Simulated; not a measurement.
Gas-phase electronic energies from the program, PBE0-D4/def2-TZVP geometries. CCSD(T)/CBS adds triple-zeta CCSD(T) − MP2 to the extrapolated MP2 energy (def2 sets, frozen cores). This one scheme is used for every species. Functionals use def2-TZVPP. B3LYP here is the variant with VWN-RPA as its local correlation; programs differ in this. Each species was taken in one conformer, which may not be the lowest.

`CCOC=O` + `O[Si](O)(O)S` → `CCS[Si](O)(O)O` + `O=CO`  (substitution at a C–O bond)

| level | ΔE (eV) |
| --- | --- |
| PBE-D4 | -0.27 |
| B3LYP-D4 | -0.22 |
| ωB97M-V | -0.22 |
| HF/def2-TZVPP | -0.08 |
| CCSD(T)/def2-TZVPP | -0.20 |
| HF/def2-QZVPP | -0.07 |
| MP2/def2-QZVPP | -0.29 |
| MP2/CBS(def2) | -0.31 |

Q: What does CCSD(T)/CBS give? (Estimate.)

A: The calculation gave: -0.24 eV. The listed levels differ from it by -0.03, 0.02, 0.02, 0.16, 0.04, 0.17, -0.05, -0.07 eV.

Largest T1 diagnostic among the species: 0.016.

The D4 term adds −0.08 eV with B3LYP and −0.05 eV with PBE0; it sums over pairs of atoms, weighted by their polarisabilities, and B3LYP, whose exchange is more repulsive, gets the larger term. In def2-TZVPP, CCSD(T) changes the Hartree–Fock value by −0.13 eV (the triples alone add −0.02 eV) and MP2 changes it by −0.20 eV.

CCSD(T)/CBS has its own doubt, a few kJ/mol and more with outer-core shells, so smaller differences from it don't rank the levels.

Wall-clock times of runs on species here (5 to 15 atoms): PBE0-D4/def2-TZVPP single point (4 runs), 1.6 to 4.2 s each on 2 to 4 threads, plus one NVIDIA H100 GPU for one of the runs; CCSD(T)/def2-QZVPP single point, 8 min on 2 threads. They ran on various AMD EPYC and Arm Neoverse processors (where recorded). Some hosts and some GPUs were shared, so the times are rough. The program was a development build.
